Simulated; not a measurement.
Question: The astatine ion At3+, 82 electrons, occupied as [Hg] 6p2 (the NIST ground configuration). All-electron calculation, scalar-relativistic Kohn-Sham, r2SCAN, spin-polarised, spherical densities, finite nucleus; open shells are filled with parallel spins first (spin-orbit coupling, left out, can overturn this in heavy ions); meta-GGA in the generalised Kohn-Sham scheme; Fermi nuclear charge, rms radius 5.5391 fm. Program: a radial shooting solver on a logarithmic mesh with Libxc functionals. Some entries of the table are withheld. Estimate them.

orbital  occ.  eigenvalue (Ry)  r(max) (bohr)
1s up       1        -7056.069       0.009300
1s down     1        -7056.063       0.009300
2s up       1        -1283.435        0.05431
2s down     1        -1283.434        0.05431
2p up       3        -1092.029        0.04555
2p down     3        -1092.026        0.04555
3s up       1        -315.7809         0.1531
3s down     1        -315.7791         0.1532
3p up       3        -261.2553         0.1540
3p down     3        -261.2528         0.1540
3d up       5        -207.9875         0.1258
3d down     5        -207.9849         0.1258
4s up       1        -76.64641         0.3434
4s down     1        -76.64137         0.3434
4p up       3        -58.71652         0.3633
4p down     3        -58.71144         0.3633
4d up       5        -38.62534         0.3683
4d down     5        -38.61949         0.3683
4f up       7        -16.68657         0.3284
4f down     7        -16.67986         0.3284
5s up       1        -16.17937         0.7370
5s down     1        -16.16377         0.7372
5p up       3              (1)            (2)
5p down     3              (3)            (4)
5d up       5         -5.19829         0.9626
5d down     5         -5.17590         0.9622
6s up       1         -3.58209          1.692
6s down     1         -3.40943          1.667
6p up       2         -2.45975          2.026
6p down     0         -2.24320          2.005

Answer: 
(1) 5p up eigenvalue (Ry): -11.01239
(2) 5p up r(max) (bohr): 0.8194
(3) 5p down eigenvalue (Ry): -11.00220
(4) 5p down r(max) (bohr): 0.8199

Run time: the calculation behind this took 0.35 s of wall time on one thread (processor not recorded).
